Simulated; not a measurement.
Consider the ligand exchange at the Sn–C bond: `F[SiH2][CH2][SnH2][F]` + `[AsH3]` → `[F][SnH2][AsH2]` + `C[SiH2]F`.

Calculated with an electronic-structure code (gas phase, PBE0-D4/def2-TZVP geometries, no zero-point term in ΔE). CBS: MP2 limit from def2 TZ/QZ plus the TZ coupled-cluster correction, frozen cores. Elements past krypton have def2 core potentials. For As, Sn outer-core shells are correlated without core-valence functions, which leaves a few kJ/mol of doubt a bond. Scalar relativity is left out up to krypton. One conformer a species, not always the lowest.

```csv
species,CCSD(T)/CBS(def2) energy (Eh)
`F[SiH2][CH2][SnH2][F]`,-744.44824
`[AsH3]`,-2236.79077
`[F][SnH2][AsH2]`,-2551.25762
`C[SiH2]F`,-430.00374
```

Work out ΔE.

ΔE = (-2551.25762) + (-430.00374) − (-744.44824) − (-2236.79077) = -0.02235 Eh = -14.0 kcal/mol.

Largest T1 diagnostic among the species: 0.013.

The D4 term adds +1.1 kcal/mol with B3LYP and +0.6 kcal/mol with PBE0; it sums over pairs of atoms, weighted by their polarisabilities, and B3LYP, whose exchange is more repulsive, gets the larger term. In def2-TZVPP, CCSD(T) changes the Hartree–Fock value by +3.3 kcal/mol (the triples alone add +0.3 kcal/mol) and MP2 changes it by +2.8 kcal/mol.

B3LYP here is the variant with VWN-RPA as its local correlation; programs differ in this.

Wall times of runs on species here (4 to 11 atoms): CCSD(T)/def2-TZVPP single point (4 runs), 0.95 s to 2.4 min each on 2 threads, plus one NVIDIA H100 GPU for 2 of the runs; PBE0-D4/def2-TZVP vibrational analysis (3 runs), 4.7 s to 2.9 min each on 2 threads. They ran on AMD EPYC 7R13 or Intel Xeon Platinum 8259CL (where recorded). Some hosts and some GPUs were shared with other jobs. The program was a development build.
